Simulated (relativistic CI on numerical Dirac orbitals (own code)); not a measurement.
## Radial parameters of Pa LIV

Calculated at this level of theory: Dirac-Coulomb-Breit CI, separate exchange-only KLI orbitals for each configuration, model QED (radiative potential, 1s self-energy scaled to tabulated hydrogen-like ionisation energies), unscaled Slater integrals (own radial code, finite nucleus).

Slater integrals F^k, G^k are unscaled and averaged over j, outside the closed core [Ar] 3d10; ζ comes from projecting the Hamiltonian with its Breit term on Σ l·s of the shell.

- 4s2.4p6.4d2: F^2(4d,4d) = 322030, F^4(4d,4d) = 219560, ζ(4d) = 182490 cm⁻¹; <r>(4d) = 0.3093, <r^2>(4d) = 0.1095 (bohr units).
- 4s2.4p6.4d.4f: ζ(4d) = 182300, F^2(4d,4f) = 325960, F^4(4d,4f) = 211160, G^1(4d,4f) = 314090, G^3(4d,4f) = 222870, G^5(4d,4f) = 165710, ζ(4f) = 37764 cm⁻¹; <r>(4d) = 0.3095, <r^2>(4d) = 0.1097, <r>(4f) = 0.2834, <r^2>(4f) = 0.09048 (bohr units).
- 4s2.4p5.4d3: ζ(4p) = 1.4986e+06, F^2(4d,4d) = 321970, F^4(4d,4d) = 219520, F^2(4p,4d) = 320970, G^1(4p,4d) = 394220, G^3(4p,4d) = 253280, ζ(4d) = 181950 cm⁻¹; <r>(4p) = 0.3102, <r^2>(4p) = 0.1093, <r>(4d) = 0.3093, <r^2>(4d) = 0.1095 (bohr units).

(1) Give the Racah parameters of the d shell in 4s2.4p6.4d2.

Averages of the first 10 configurations, taken without configuration mixing, which lowers the lowest level and can move excited configurations by several eV; other configurations of the list can lie among them:

```csv
Configuration,Parity,States,Average energy above the lowest level (eV)
4s2.4p6.4d2,even,45,74.6
4s2.4p6.4d.4f,odd,140,376.0
4s2.4p5.4d3,odd,720,432.0
4s2.4p5.4d2.4f,even,3780,730.2
4s.4p6.4d3,even,240,783.5
4s.4p6.4d2.4f,odd,1260,1082.1
4s2.4p6.4f.5s,odd,28,1281.2
4s2.4p6.4d.5s,even,20,980.7
4s2.4p6.4d.5p,odd,60,1135.6
4s2.4p6.4f2,even,91,681.2
```

Results:

(1) B = F²/49 − 5F⁴/441 = 4083 cm⁻¹ and C = 35F⁴/441 = 17425 cm⁻¹.

Time and hardware: the run behind this took 1.4 s of wall time on one thread of Arm Neoverse V1. The host was shared with other jobs.
